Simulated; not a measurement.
Basis-set extrapolation for CH₇BSSi, SMILES `[SiH3]CBS` (PBE0-D4/def2-TZVP geometry, frozen core). Multiplicity 1, RHF reference.

```
                      def2-TZVPP   def2-QZVPP
                 HF  -753.171781  -753.195052
    MP2 correlation    -0.586041    -0.628001
CCSD(T) correlation    -0.672999      not run
```

Energies in hartree. Use E(X) = E(∞) + A·exp(−7.88·√X) for Hartree–Fock and E(X) = E(∞) + B·X^(−2.97) for correlation, with X = 3 and 4, and add CCSD(T) minus MP2 of the smaller set to the MP2 limit.

Question: What is the CCSD(T) energy at the basis-set limit?

Answer: HF limit: -753.195052 + (-0.023271) × 0.13774 = -753.19826. MP2 limit: -0.628001 + (-0.041960) × 0.74074 = -0.65908. Higher-order term: -0.672999 − (-0.586041) = -0.08696. Total: -753.94430 hartree, 261.3 kJ/mol below CCSD(T)/def2-TZVPP.

Wall-clock times of runs on this molecule (11 atoms): PBE0-D4/def2-TZVPP single point, 4.9 s; CCSD(T)/def2-TZVPP single point, 7.6 min. They ran on 2 threads of Arm Neoverse V1. The hosts were shared, and the program was a development build.
